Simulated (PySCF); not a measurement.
**What each rung costs, and what it gives**

Saddle point of CH₄BFO, closed shell (CH₄BFO ([CH3][B]([OH])[F]) → CH₃BO ([CH3][B][O]) + HF; bonds formed: F2–H4; bonds broken: B1–F2, O3–H4), PBE0-D4/def2-TZVP structure:

```xyz
8
angstrom
B -0.4218 0.0398 -0.3683
F 0.6054 -0.8582 -1.5073
O -1.3582 0.1170 -1.2081
H -0.3974 -0.5558 -1.8489
C 0.2612 0.2738 0.9829
H -0.3924 0.8371 1.6506
H 1.1931 0.8270 0.8473
H 0.5101 -0.6807 1.4520
```

Barriers are electronic and count from the start structure reached by relaxing down the imaginary mode.

PySCF 2.14 with density fitting (its default auxiliary sets; JK sets also for MP2 and CCSD(T)); basis: as named in each row; cores frozen in the correlated methods. B3LYP uses VWN-RPA correlation. Extrapolation: Hartree–Fock as exp(−7.88 √X), correlation as X^−2.97.

Times are rough, for one single point on 4 threads of a shared host (Arm Neoverse V2).

The estimate by CCSD(T) at an estimated basis limit (MP2 extrapolated from triple and quadruple zeta, plus CCSD(T) − MP2 in triple zeta) is 2.474 eV.

```json
{"method": "HF", "basis": "STO-3G", "time (s)": "under 1", "barrier (eV)": "3.923", "method less estimate": "1.449"}
{"method": "B3LYP-D4", "basis": "6-31G", "time (s)": "2", "barrier (eV)": "2.404", "method less estimate": "-0.070"}
{"method": "PBE0-D4", "basis": "def2-SVP", "time (s)": "3", "barrier (eV)": "2.412", "method less estimate": "-0.062"}
{"method": "MP2", "basis": "def2-QZVPP", "time (s)": "3", "barrier (eV)": "2.398", "method less estimate": "-0.076"}
{"method": "PBE-D4", "basis": "def2-SVP", "time (s)": "3", "barrier (eV)": "2.159", "method less estimate": "-0.315"}
{"method": "SPW92", "basis": "def2-TZVPP", "time (s)": "6", "barrier (eV)": "2.120", "method less estimate": "-0.354"}
{"method": "B3LYP-D4", "basis": "def2-TZVPP", "time (s)": "8", "barrier (eV)": "2.402", "method less estimate": "-0.072"}
{"method": "PBE0-D4", "basis": "def2-TZVPP", "time (s)": "8", "barrier (eV)": "2.414", "method less estimate": "-0.060"}
{"method": "BHLYP-D4", "basis": "def2-TZVPP", "time (s)": "8", "barrier (eV)": "2.685", "method less estimate": "0.211"}
{"method": "PBE-D4", "basis": "def2-TZVPP", "time (s)": "8", "barrier (eV)": "2.158", "method less estimate": "-0.316"}
{"method": "CCSD(T)", "basis": "def2-SVP", "time (s)": "9", "barrier (eV)": "2.493", "method less estimate": "0.019"}
{"method": "r2SCAN-D4", "basis": "def2-TZVPP", "time (s)": "20", "barrier (eV)": "2.355", "method less estimate": "-0.119"}
{"method": "wB97M-V", "basis": "def2-TZVPP", "time (s)": "110", "barrier (eV)": "2.411", "method less estimate": "-0.063"}
{"method": "CCSD(T)", "basis": "def2-TZVPP", "time (s)": "230", "barrier (eV)": "2.481", "method less estimate": "0.007"}
```

All methods are single points on the PBE0-D4 structures.

No T1 diagnostic of these runs exceeds 0.016.

Labels in which every atom is bracketed show which atoms are joined, not bond orders.
